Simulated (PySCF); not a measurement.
The complex cis-[Cr(NH3)2(CN)4]- (charge -1) contains Cr(III), shell d3. The structure is a PBE0-D3(BJ)/def2-SVP geometry optimised for multiplicity 4; coordination octahedral, point group C1, metal–donor distances 2.03–2.15 Å.

```
17

Cr    0.0000    0.0000    0.0000
N     2.1360   -0.0877    0.0064
H     2.6250    0.7908    0.1646
H     2.3903   -0.7395    0.7475
H     2.4277   -0.4747   -0.8903
C    -2.0273    0.0965    0.0013
N    -3.1727    0.3184   -0.0020
N    -0.0729    2.1443    0.0014
H     0.3236    2.5644    0.8398
H     0.3177    2.5593   -0.8426
H    -1.0806    2.3116    0.0035
C     0.1106   -2.0233   -0.0002
N     0.3013   -3.1742    0.0029
C     0.1907    0.1980    2.0567
N     0.4687    0.4828    3.1543
C     0.1858    0.1965   -2.0575
N     0.4699    0.4669   -3.1572
```

Method (PySCF 2.14, density fitting): CASSCF(3,5) with orbitals averaged over all microstates of the shell, strongly contracted NEVPT2 on the averaged canonical orbitals; basis x2c-TZVPall on the metal, x2c-SVPall elsewhere; spin-free X2C; IEF-PCM dichloromethane; spin-orbit coupling by state interaction with the mean-field operator over all roots.

**Question.** Which term lies lowest, and with what spin?

**Answer.** 4A2g-like (S = 3/2, orbital degeneracy 1), with 3.0 electrons in the lower (t2g-type) set and 0.0 in the upper (eg-type) set, by NEVPT2.

**Question.** List the excited states of the same spin.

**Answer.** By NEVPT2, the lowest six: 4T2g-like at 25616 cm⁻¹ (390 nm); 4T2g-like at 26417 cm⁻¹ (379 nm); 4T2g-like at 26605 cm⁻¹ (376 nm); 4T1g-like at 33839 cm⁻¹ (296 nm); 4T1g-like at 34469 cm⁻¹ (290 nm); 4T1g-like at 35129 cm⁻¹ (285 nm). The strongest, at 34469 cm⁻¹, has f = 2.5e-04.

**Question.** Which is the lowest state of another spin?

**Answer.** 2Eg-like at 16360 cm⁻¹ by NEVPT2; CASSCF alone puts it at 18403 cm⁻¹ above the same ground state.

**Question.** What ligand-field parameters describe the result?

**Answer.** At CASSCF level (the NEVPT2 levels don't fit a ligand-field model well): orbital energies 0, 88, 313, 20645, 21791 cm⁻¹; 10Dq = 21084 cm⁻¹ (difference of the means of the two sets); B = 948 cm⁻¹; C = 3616 cm⁻¹; B over its free-ion value at the same level 0.820; rms of the fit 386 cm⁻¹; ζ = 246 cm⁻¹ (free ion 278).

**Question.** What are the magnetic parameters?

**Answer.** The ground multiplet follows a spin Hamiltonian with S = 3/2, g = 1.981, 1.982, 1.983, D = 0.14 cm⁻¹, E/|D| = 0.24 (spin-orbit part alone); the lowest levels hold 100 % of the spin-free ground state. μeff is 3.85 μB at 300 K and 3.84 μB at 10 K; the spin-only value is 3.88 μB.

NEVPT2 lifts 4T2g-like from 21056 to 25616 cm⁻¹; on the d shell alone it tends to overshoot states that fill the eg-type orbitals. An active orbital has only 0.74 squared overlap with the free ion's shell, so the metal shell alone is a small active space here. NEVPT2 on the d shell alone tends to put d–d bands too high for such charged or covalently bound ions.

The job took 61 s on one thread of Arm Neoverse N1 (shared host), with 218 basis functions and a peak of 0.7 GiB, launched as `OMP_NUM_THREADS=1 python lf_run.py task.json out`.
